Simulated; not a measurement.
Start from `BOC[SiH2]Br` and change one atom or group to get `BOC[SiH3]`.

PBE0-D4/def2-TZVP geometries, multiplicity 1. Each molecule was computed in one conformer, which needn't be the lowest.

Scalar relativity is left out up to krypton.

```json
{"property": "LUMO energy (PBE0/def2-TZVPP) / eV", "`BOC[SiH2]Br`": "-0.49"}
{"property": "HOMO–LUMO gap (B3LYP/def2-TZVPP) / eV", "`BOC[SiH2]Br`": "7.39"}
{"property": "size of the dipole moment (B3LYP/def2-TZVPP) / D", "`BOC[SiH2]Br`": "2.23"}
{"property": "LUMO energy (B3LYP/def2-TZVPP) / eV", "`BOC[SiH2]Br`": "-0.74"}
{"property": "HOMO energy (ωB97M-V/def2-TZVPP) / eV", "`BOC[SiH2]Br`": "-10.58"}
{"property": "HOMO energy (B3LYP/def2-TZVPP) / eV", "`BOC[SiH2]Br`": "-8.13"}
```

Q: Give the same properties after the change, and the shifts. (An estimate is asked.)

A: The calculation gave: 
```tsv
property	`BOC[SiH3]`	shift
LUMO energy (PBE0/def2-TZVPP) / eV	-0.48	0.01
HOMO–LUMO gap (B3LYP/def2-TZVPP) / eV	7.60	0.21
size of the dipole moment (B3LYP/def2-TZVPP) / D	1.48	-0.75
LUMO energy (B3LYP/def2-TZVPP) / eV	-0.72	0.02
HOMO energy (ωB97M-V/def2-TZVPP) / eV	-10.82	-0.24
HOMO energy (B3LYP/def2-TZVPP) / eV	-8.32	-0.19
```

Dipoles are sizes alone; their direction can turn.

B3LYP here is the variant with VWN-RPA as its local correlation; programs differ in this.

Spin–orbit coupling is left out; it splits and shifts lone-pair levels of the heavy atoms by tenths of an eV.

Positive LUMOs are unbound, so they and the gaps depend on the basis.

Wall-clock times of runs on species here (11 atoms): PBE0-D4/def2-TZVPP single point (2 runs), 1.4 to 3.6 s each on 2 to 4 threads; wB97M-V/def2-TZVPP single point (2 runs), 4.4 to 14 s each on 2 to 4 threads; PBE0-D4/def2-TZVP relaxation (2 runs), 20 to 38 s each on 2 to 4 threads; PBE0-D4/def2-TZVP vibrational analysis, 2.8 min on 2 threads. They ran on AMD EPYC 9R45 or Arm Neoverse V1. The hosts were shared with other jobs. The program was a development build.
